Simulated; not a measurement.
Consider the substitution at a C–Ge bond: `C[O][GeH]([CH3])[SeH]` + `NC[SeH]` → `CNC[SeH]` + `C[O][GeH2][SeH]`.

Gas-phase electronic energies from the program, PBE0-D4/def2-TZVP geometries. CCSD(T)/CBS adds triple-zeta CCSD(T) − MP2 to the extrapolated MP2 energy (def2 sets, frozen cores). Functionals use def2-TZVPP. B3LYP here is the variant with VWN-RPA as its local correlation; programs differ in this. For Ge, Se outer-core shells are correlated without core-valence functions, which leaves a few kJ/mol of doubt a bond. Scalar relativity is left out up to krypton. Each species was taken in one conformer, which may not be the lowest.

`C[O][GeH]([CH3])[SeH]`:

Cartesian coordinates in Å:
```
C 0.238 -1.930 0.399
O -0.750 -1.314 -0.389
Ge -0.951 0.453 -0.324
C 0.643 1.335 -1.005
Se -1.361 1.151 1.897
H 0.113 -1.701 1.465
H 0.148 -3.010 0.268
H 1.252 -1.635 0.097
H -2.228 0.696 -1.135
H 1.499 1.115 -0.366
H 0.853 0.978 -2.015
H 0.488 2.414 -1.027
H 0.057 1.449 2.135
```

`NC[SeH]`:

```xyz
8

N     0.101   -1.077    0.468
C     0.071    0.358    0.345
Se   -1.444    0.977   -0.733
H     0.833   -1.366    1.107
H     0.269   -1.518   -0.427
H     0.960    0.828   -0.091
H    -0.091    0.799    1.330
H    -0.700    0.999   -1.999
```

`CNC[SeH]`:

Cartesian coordinates in Å:
```
C -0.314 -1.066 -1.163
N -0.603 0.127 -0.397
C 0.469 0.507 0.477
Se 0.008 2.224 1.308
H -1.180 -1.323 -1.776
H -0.053 -1.942 -0.548
H 0.523 -0.872 -1.839
H -1.459 0.024 0.133
H 1.377 0.642 -0.114
H 0.688 -0.201 1.289
H 0.543 1.879 2.631
```

`C[O][GeH2][SeH]`:

Cartesian coordinates in Å:
```
C 1.222 -0.583 -0.861
O 0.999 0.222 0.273
Ge -0.593 0.972 0.493
Se -2.292 -0.652 0.610
H 2.246 -0.959 -0.807
H 0.539 -1.440 -0.894
H 1.113 -0.016 -1.795
H -0.944 1.828 -0.738
H -0.457 1.757 1.799
H -1.832 -1.129 1.920
```

```json
{"level": "PBE-D4", "ΔE (kJ/mol)": "61.7", "difference from CCSD(T)/CBS": "-5.9"}
{"level": "r2SCAN-D4", "ΔE (kJ/mol)": "64.2", "difference from CCSD(T)/CBS": "-3.4"}
{"level": "PBE0-D4", "ΔE (kJ/mol)": "62.8", "difference from CCSD(T)/CBS": "-4.8"}
{"level": "B3LYP-D4", "ΔE (kJ/mol)": "61.4", "difference from CCSD(T)/CBS": "-6.2"}
{"level": "ωB97X-V", "ΔE (kJ/mol)": "60.7", "difference from CCSD(T)/CBS": "-6.9"}
{"level": "ωB97M-V", "ΔE (kJ/mol)": "64.4", "difference from CCSD(T)/CBS": "-3.2"}
{"level": "B2PLYP", "ΔE (kJ/mol)": "62.1", "difference from CCSD(T)/CBS": "-5.5"}
{"level": "PBE", "ΔE (kJ/mol)": "59.6", "difference from CCSD(T)/CBS": "-8.0"}
{"level": "r2SCAN", "ΔE (kJ/mol)": "63.6", "difference from CCSD(T)/CBS": "-4.0"}
{"level": "PBE0", "ΔE (kJ/mol)": "60.7", "difference from CCSD(T)/CBS": "-6.9"}
{"level": "B3LYP", "ΔE (kJ/mol)": "58.0", "difference from CCSD(T)/CBS": "-9.6"}
{"level": "HF/def2-TZVPP", "ΔE (kJ/mol)": "54.4", "difference from CCSD(T)/CBS": "-13.2"}
{"level": "MP2/def2-TZVPP", "ΔE (kJ/mol)": "70.2", "difference from CCSD(T)/CBS": "2.6"}
{"level": "SCS-MP2/def2-TZVPP", "ΔE (kJ/mol)": "64.9", "difference from CCSD(T)/CBS": "-2.7"}
{"level": "CCSD/def2-TZVPP", "ΔE (kJ/mol)": "64.9", "difference from CCSD(T)/CBS": "-2.7"}
{"level": "CCSD(T)/def2-TZVPP", "ΔE (kJ/mol)": "65.9", "difference from CCSD(T)/CBS": "-1.7"}
{"level": "HF/def2-QZVPP", "ΔE (kJ/mol)": "53.8", "difference from CCSD(T)/CBS": "-13.8"}
{"level": "MP2/def2-QZVPP", "ΔE (kJ/mol)": "71.0", "difference from CCSD(T)/CBS": "3.4"}
{"level": "SCS-MP2/def2-QZVPP", "ΔE (kJ/mol)": "65.7", "difference from CCSD(T)/CBS": "-1.9"}
{"level": "HF/CBS(def2)", "ΔE (kJ/mol)": "53.7", "difference from CCSD(T)/CBS": "-13.9"}
{"level": "MP2/CBS(def2)", "ΔE (kJ/mol)": "71.9", "difference from CCSD(T)/CBS": "4.3"}
{"level": "CCSD/CBS(def2)", "ΔE (kJ/mol)": "66.6", "difference from CCSD(T)/CBS": "-1.0"}
{"level": "CCSD(T)/CBS", "ΔE (kJ/mol)": "67.6", "difference from CCSD(T)/CBS": "0"}
```

Largest T1 diagnostic among the species: 0.011.

The D4 term adds +3.4 kJ/mol with B3LYP and +2.0 kJ/mol with PBE0; it sums over pairs of atoms, weighted by their polarisabilities, and B3LYP, whose exchange is more repulsive, gets the larger term. In def2-TZVPP, CCSD(T) changes the Hartree–Fock value by +11.5 kJ/mol (the triples alone add +1.0 kJ/mol) and MP2 changes it by +15.8 kJ/mol.

CCSD(T)/CBS has its own doubt, a few kJ/mol and more with outer-core shells, so smaller differences from it don't rank the levels.

Wall times of runs on species here (8 to 13 atoms): PBE-D4/def2-TZVPP single point (4 runs), 1.9 to 12 s each on 2 to 4 threads, plus one NVIDIA H100 GPU for one of the runs; r2SCAN-D4/def2-TZVPP single point (4 runs), 3.2 to 13 s each on 2 to 4 threads, plus one NVIDIA H100 GPU for one of the runs; B97M-V/def2-TZVPP single point, 11 s on 2 threads; wB97M-V/def2-TZVPP single point (4 runs), 7 to 23 s each on 2 to 4 threads, plus one NVIDIA H100 GPU for one of the runs; PBE0-D4/def2-TZVP relaxation (4 runs), 29 to 52 s each on 2 to 4 threads, plus one NVIDIA H100 GPU for 2 of the runs; PBE0-D4/def2-TZVP vibrational analysis, 1.9 min on 2 threads. They ran on various AMD EPYC, Arm Neoverse and Intel Xeon processors. The hosts and some GPUs were shared with other jobs. The program was a development build.
